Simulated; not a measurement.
Compare A (`C=CO[SiH2][SiH3]`) with its isomer B (`CC[Si]O[SiH3]`).

Calculated with an electronic-structure code (gas phase, PBE0-D4/def2-TZVP geometries, no zero-point term in ΔE). CCSD(T)/CBS adds triple-zeta CCSD(T) − MP2 to the extrapolated MP2 energy (def2 sets, frozen cores). DFT in def2-TZVPP. B3LYP here is the variant with VWN-RPA as its local correlation; programs differ in this. Each species was taken in one conformer, which may not be the lowest.

Question: Which is lower in electronic energy at CCSD(T)/CBS, and by how much? (Estimate.)

Answer: the program gave: B, by 30.3 kcal/mol.

Question: Give E(B) − E(A) in kcal/mol with B3LYP, HF/def2-TZVPP, B3LYP-D4, LDA (SPW92), PBE0-D4, BLYP-D4, CCSD/def2-TZVPP. (Best estimate.)

Answer: the program gave: B3LYP -26.6, HF/def2-TZVPP -27.3, B3LYP-D4 -28.3, LDA (SPW92) -26.0, PBE0-D4 -26.6, BLYP-D4 -27.4, CCSD/def2-TZVPP -30.6. None reverses the order clearly.

Question: Does the order hold for the free energy at 298.15 K (harmonic terms from PBE0-D4)? (Estimate.)

Answer: The calculation gave: Yes: G(B) − G(A) = -26.4 kcal/mol, for one conformer each. Modes under 60 cm⁻¹, often nearly free rotors, make the harmonic entropy too high.

Largest T1 diagnostic: 0.013.

From PBE to PBE0 (25 % exact exchange), in def2-TZVPP and without D4, E(B) − E(A) moves by −1.8 kcal/mol. The D4 term adds −1.7 kcal/mol with B3LYP and −0.9 kcal/mol with PBE0; it sums over pairs of atoms, weighted by their polarisabilities, and B3LYP, whose exchange is more repulsive, gets the larger term.

Wall times of runs on species here (13 atoms): BLYP-D4/def2-TZVPP single point (2 runs), 1.6 to 2.7 s each; B3LYP-D4/def2-TZVPP single point (2 runs), 3.6 to 6.5 s each; PBE0-D4/def2-TZVP relaxation (2 runs), 30 to 73 s each; CCSD(T)/def2-TZVPP single point (2 runs), 2.6 to 4 min each. They ran on 4 threads of Arm Neoverse V1 (where recorded). Some hosts were shared, so the times are rough. The program was a development build.
